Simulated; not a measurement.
Kinetic energies: the exact non-interacting value of the Kohn-Sham orbitals and orbital-free approximations, in hartree. Species: Hg+ [Xe] 4f14 5d10 6s1; Yb+ [Xe] 4f14 6s1; Zn+ [Ar] 3d10 4s1; Tc [Kr] 4d5 5s2; Ca [Ar] 4s2. Method: non-relativistic Kohn-Sham, exchange-only LDA, spin-polarised, spherical densities, point nucleus; computed with a radial shooting solver on a logarithmic mesh with Libxc functionals. Every spin shell is full or empty, so the densities are truly spherical. Functionals are evaluated on that one density, not self-consistently.

functional          Hg+      Yb+      Zn+       Tc       Ca
exact           18395.6  13380.7  1773.60  4198.37  674.160
Thomas-Fermi      17545    12726   1660.7   3966.0   627.25
von Weizsacker   6508.9   4958.9   874.45   1833.1   381.37
TF + vW/9         18268    13277   1757.9   4169.6   669.63
TF + vW/5         18847    13718   1835.6   4332.6   703.53
LC94              18398    13373   1771.4   4201.3   674.59
APBEK             18403    13377   1773.0   4204.0   675.38
revAPBEK          18428    13397   1777.2   4212.1   677.48
Perdew 92         18270    13278   1758.0   4170.0   669.71
Pearson           18240    13254   1750.4   4157.9   664.59
LKT               21319    15612   2186.7   5051.6   861.79
Ernzerhof         18307    13307   1764.7   4182.4   673.11

Timing: 5 timed runs behind this needed 0.2 to 0.46 s of wall time each (median 0.34 s), on one thread (processor not recorded).
